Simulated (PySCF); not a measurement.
C8H9, doublet, at a GFN2-xTB geometry.

Here is a job for PySCF.
```python
from pyscf import gto, scf, dft

mol = gto.Mole()
mol.atom = '''
    C    -2.86940762    0.04230958    0.04061680
    C    -1.49251200    0.02059238    0.02077269
    C    -0.76964542   -1.10670664   -0.46122192
    C     0.60065833   -1.11868845   -0.47556411
    C     1.34045314   -0.02581735   -0.01768787
    C     2.83523812   -0.03240613   -0.04110719
    C     0.64717806    1.09259535    0.45923992
    C    -0.72087053    1.12517956    0.48211883
    H    -3.44548796   -0.79521068   -0.30925238
    H    -3.40864576    0.89741059    0.40629066
    H    -1.32637261   -1.96090267   -0.81821381
    H     1.12443398   -1.98904985   -0.84687777
    H     3.21858061   -1.01579588   -0.30197407
    H     3.23522463    0.25477780    0.93086154
    H     3.20460889    0.68682114   -0.77355242
    H     1.21174650    1.94351087    0.81542914
    H    -1.24064055    1.99608895    0.85428617
'''
mol.basis = 'sto-3g'
mol.spin = 1
mol.verbose = 4
mol.build()

mf = dft.UKS(mol)
mf.xc = 'm06l'
mf.kernel()
```

Task: Give the nuclear repulsion energy at the level M06L/STO-3G (PySCF).

Result: 332.6090 Eh

Task: Give the HOMO energy at the level M06L/STO-3G.

Result: -2.48 eV

Task: What Mulliken (on the basis functions themselves) charges in atom order does M06L/STO-3G give?

Result: C1 -0.15, C2 -0.02, C3 -0.08, C4 -0.09, C5 0.01, C6 -0.24, C7 -0.09, C8 -0.08, H9 0.08, H10 0.08, H11 0.08, H12 0.08, H13 0.08, H14 0.09, H15 0.09, H16 0.08, H17 0.08

Task: Estimate the total energy that M06L/STO-3G returns for this input.

Result: -306.337001 Ha

Task: Predict the dipole moment from M06L/STO-3G.

Result: 0.36 D

Task: Predict the number of basis functions from M06L/STO-3G.

Result: 49

These values belong to the state on which the SCF converged, which isn't shown to be the lowest.
